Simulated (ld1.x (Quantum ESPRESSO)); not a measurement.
## How hard is this Th TM semilocal potential?

Th (Z = 90), norm-conserving Troullier–Martins (semilocal form), made with ld1.x (Quantum ESPRESSO) 7.5 (PBE, scalar-relativistic). Core [Xe] 4f14 5d10 6s2, reference 5f0 6p6 6d2 7s2 7p0. Waves: 7s (bound): rc 2.75 bohr; 6p (bound): rc 2.95 bohr; 6d (bound): rc 3.70 bohr; 5f (bound, empty): rc 2.05 bohr. Local part: the f channel. Core correction: Bessel-smoothed model core inside 1.88 bohr.

The pseudo-atom Hamiltonian at the reference potential is diagonalised in spherical Bessel functions j_l(qr) that vanish at 20 bohr, with q² up to the cutoff. All-electron valence levels (Ry): 7s -0.3244, 6p -1.7146, 7p -0.0917, 6d -0.2267, 5f -0.2796.

Question: How do the lowest levels (Ry) of each channel move with the cutoff, and are there ghosts?

Answer:

```csv
cutoff (Ry),s #1,p #1,p #2,p #3,d #1,d #2,f #1,Σ f·Δε (mRy)
8,-0.3170,-1.7108,-0.1001,0.0498,-0.2240,0.0473,0.0877,43.0
10,-0.3221,-1.7126,-0.1022,0.0491,-0.2263,0.0471,0.0876,17.5
15,-0.3229,-1.7141,-0.1026,0.0490,-0.2267,0.0471,0.0874,6.2
18,-0.3235,-1.7145,-0.1027,0.0489,-0.2267,0.0471,0.0873,2.5
21,-0.3235,-1.7146,-0.1027,0.0489,-0.2267,0.0471,0.0870,1.8
25,-0.3236,-1.7146,-0.1027,0.0489,-0.2267,0.0471,0.0857,1.7
35,-0.3241,-1.7146,-0.1027,0.0489,-0.2267,0.0471,-0.0859,0.5
40,-0.3241,-1.7146,-0.1027,0.0489,-0.2267,0.0471,-0.1548,0.4
400,-0.3244,-1.7146,-0.1027,0.0489,-0.2267,0.0471,-0.2796,0.0
```

Result: no extra level below or beside the all-electron valence levels (s, p, d, f tested); the semilocal form is local in each channel, so this says nothing of the separable form that plane-wave codes build from it; 10 mRy is reached at 15 Ry and 1 mRy at 30 Ry.

The cutoffs count occupied waves only; the empty 5f level needs 60 Ry at the loose tolerance. 1 of 7 tests not solved or not reliable.

Timing: the calculation behind this needed 2.4 s of wall time on one thread (processor not recorded).
